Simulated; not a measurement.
Basis-set extrapolation for CH$_{8}$AlBOSi (`CO[SiH2][BH][AlH2]`) (PBE0-D4/def2-TZVP geometry, frozen core, the Gaussian-basis code of the program). Multiplicity 1, RHF reference.

```tsv
	def2-TZVPP	def2-QZVPP
HF	-672.969769	-672.992902
MP2 correlation	-0.707667	-0.759269
CCSD(T) correlation	-0.799963	not run
```

Energies in hartree. Use E(X) = E(∞) + A·exp(−7.88·√X) for Hartree–Fock and E(X) = E(∞) + B·X^(−2.97) for correlation, with X = 3 and 4, and add CCSD(T) minus MP2 of the smaller set to the MP2 limit.

**Question.** What is the CCSD(T) energy at the basis-set limit?

**Answer.** HF limit: -672.992902 + (-0.023133) × 0.13774 = -672.99609. MP2 limit: -0.759269 + (-0.051602) × 0.74074 = -0.79749. Higher-order term: -0.799963 − (-0.707667) = -0.09230. Total: -673.88588 hartree, 304.9 kJ/mol below CCSD(T)/def2-TZVPP.

Wall times of runs on this molecule (13 atoms): PBE0-D4/def2-TZVPP single point, 3.7 s; CCSD(T)/def2-TZVPP single point, 3 min. They ran on 4 threads of Arm Neoverse V1. The hosts were shared, and the program was a development build.
